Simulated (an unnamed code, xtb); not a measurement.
Relative energy of two isomers of C5H9NSe

Structure I: `N#CCCCC[SeH]`, a singlet. Structure II: `C[Se]CCCC#N`, a singlet. Both are isolated molecules in the gas phase, relaxed with r2SCAN-D4/def2-SVP; each stands in its lowest conformer found.

I (Å):

```xyz
16

C    -2.2059    1.0829    1.1486
C    -1.2493    0.3146    1.9403
C     0.0230   -0.0468    1.1592
C    -0.2508   -0.9081   -0.0687
C     0.9989   -1.2906   -0.8501
N    -2.9475    1.6899    0.4896
Se    2.2903   -2.4217    0.1247
H    -0.9968    0.9019    2.8392
H    -1.7552   -0.6007    2.2951
H     0.5391    0.8814    0.8563
H     0.7047   -0.5809    1.8417
H    -0.9250   -0.3622   -0.7556
H    -0.7957   -1.8224    0.2314
H     0.7435   -1.8099   -1.7848
H     1.5845   -0.3974   -1.1233
H     1.4089   -3.6008    0.1535
```

II (Å):

```yaml
atoms:
  - { symbol: C, position_ang: [0.2713, -0.1383, 2.2247] }
  - { symbol: C, position_ang: [0.3383, 1.2487, -0.4102] }
  - { symbol: C, position_ang: [-0.8206, 2.2087, -0.6517] }
  - { symbol: C, position_ang: [-2.0061, 2.0192, 0.3058] }
  - { symbol: C, position_ang: [-2.5789, 0.6794, 0.2356] }
  - { symbol: N, position_ang: [-2.9938, -0.4054, 0.1683] }
  - { symbol: Se, position_ang: [1.1618, 1.3799, 1.3755] }
  - { symbol: H, position_ang: [-0.8115, 0.0175, 2.3210] }
  - { symbol: H, position_ang: [0.4670, -1.0580, 1.6562] }
  - { symbol: H, position_ang: [0.7147, -0.2335, 3.2258] }
  - { symbol: H, position_ang: [1.1467, 1.4454, -1.1305] }
  - { symbol: H, position_ang: [0.0287, 0.1992, -0.5442] }
  - { symbol: H, position_ang: [-0.4736, 3.2502, -0.5488] }
  - { symbol: H, position_ang: [-1.1687, 2.0885, -1.6936] }
  - { symbol: H, position_ang: [-1.6689, 2.2004, 1.3428] }
  - { symbol: H, position_ang: [-2.7998, 2.7537, 0.0909] }
```

**Question.** Which of the two would you expect CCSD(T)/def2-SVP + ΔMP2/def2-TZVPP electronic energies to favour?

**Answer.** Too close to call at this level: CCSD(T)/def2-SVP + ΔMP2/def2-TZVPP gives E(II) − E(I) = −0.34 kcal/mol.

Level by level:

```json
{"level": "GFN2-xTB", "geometry": "GFN2-xTB", "E(II) − E(I) (kcal/mol)": "+2.66", "departure from the last row (kcal/mol)": "+3.00", "job, with rough time for the two": "optimisation"}
{"level": "HF/STO-3G", "geometry": "GFN2-xTB", "E(II) − E(I) (kcal/mol)": "−2.17", "departure from the last row (kcal/mol)": "−1.83", "job, with rough time for the two": "single point, 0.52 s"}
{"level": "r2SCAN-D4/def2-SVP//GFN2-xTB", "geometry": "GFN2-xTB", "E(II) − E(I) (kcal/mol)": "+1.20", "departure from the last row (kcal/mol)": "+1.54", "job, with rough time for the two": "single point, 4.7 s"}
{"level": "r2SCAN-D4/def2-SVP", "geometry": "r2SCAN-D4/def2-SVP", "E(II) − E(I) (kcal/mol)": "+1.34", "departure from the last row (kcal/mol)": "+1.68", "job, with rough time for the two": "optimisation, 61 s"}
{"level": "HF/def2-SVP", "geometry": "r2SCAN-D4/def2-SVP", "E(II) − E(I) (kcal/mol)": "+4.11", "departure from the last row (kcal/mol)": "+4.46", "job, with rough time for the two": "part of the CCSD(T) run"}
{"level": "MP2/def2-SVP", "geometry": "r2SCAN-D4/def2-SVP", "E(II) − E(I) (kcal/mol)": "+2.74", "departure from the last row (kcal/mol)": "+3.08", "job, with rough time for the two": "part of the CCSD(T) run"}
{"level": "CCSD(T)/def2-SVP", "geometry": "r2SCAN-D4/def2-SVP", "E(II) − E(I) (kcal/mol)": "+3.58", "departure from the last row (kcal/mol)": "+3.92", "job, with rough time for the two": "single point"}
{"level": "CCSD(T)/def2-SVP + ΔMP2/def2-TZVPP", "geometry": "r2SCAN-D4/def2-SVP", "E(II) − E(I) (kcal/mol)": "−0.34", "departure from the last row (kcal/mol)": "", "job, with rough time for the two": "single point, 2.2 min"}
```

As drawn, II has 1 C–Se, 1 C–H in place of 1 C–C, 1 Se–H.

The largest departure from CCSD(T)/def2-SVP + ΔMP2/def2-TZVPP is that of HF/def2-SVP, 4.46 kcal/mol. The last row adds to CCSD(T) the change of the MP2 difference between the two basis sets, here −3.92 kcal/mol, a large step that makes the value less sure.

With thermal terms from frequencies at re-optimised GFN2-xTB minima (ideal gas, soft modes damped towards free rotors, one conformer each, 298.15 K, 1 atm): the zero-point term adds +0.96 kcal/mol; ΔH is +0.77 and ΔG +0.56 kcal/mol.

The correlated steps freeze 15 core orbitals; the filled d shell of Se is correlated, in a basis made for valence electrons. Codes used: unnamed code, xtb 6.7.1; the last row on 4 threads of Arm Neoverse V2 on a shared host.

Wall times with 16 atoms in the input: unnamed code (10 runs), 0.26 to 59 s each. They ran on 4 threads of Arm Neoverse V2. Each time covers all that its run computed. The machines were shared, so the times are rough. The unnamed code was a development build.
